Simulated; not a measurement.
Species: SnH3S, charge 0, doublet. SnH3S (SMILES [SH][SnH2], doublet).
B3LYP-D3(BJ)/def2-TZVP minimum from the program:
```
Sn
H 1 1.7329
H 1 1.7380 2 109.53
S 1 2.4431 2 102.95 3 -113.40
H 4 1.3441 1 94.07 2 159.91
```
Charge 0, spin multiplicity 2.

Total energies in def2-TZVPP, 13 correlated electrons, 14 frozen orbitals. UHF or UKS for unpaired electrons; spin-orbit terms are left out. Cores are frozen in correlated methods (noble-gas shells, and filled d and f shells in the p block). Past Kr the def2 sets carry scalar-relativistic core potentials. Spin-orbit terms, left out, reach several kcal/mol for Br and I, and more for heavier atoms.

```json
[
 {"method": "HF", "program": "unnamed code", "energy (Eh)": "-612.63382", "minus CCSDT(Q) (mEh)": "323.87"},
 {"method": "MP2", "program": "unnamed code", "energy (Eh)": "-612.90619", "minus CCSDT(Q) (mEh)": "51.51"},
 {"method": "CCSD", "program": "unnamed code", "energy (Eh)": "-612.94300", "minus CCSDT(Q) (mEh)": "14.70"},
 {"method": "CCSD(T)", "program": "unnamed code", "energy (Eh)": "-612.95574", "minus CCSDT(Q) (mEh)": "1.96"},
 {"method": "CCSDT(Q)", "program": "unnamed code", "energy (Eh)": "-612.95770", "minus CCSDT(Q) (mEh)": "0.00"}
]
```

Rough core times of the program's runs on a shared machine: CCSD(T) 30 s, CCSDT(Q) 3 h.
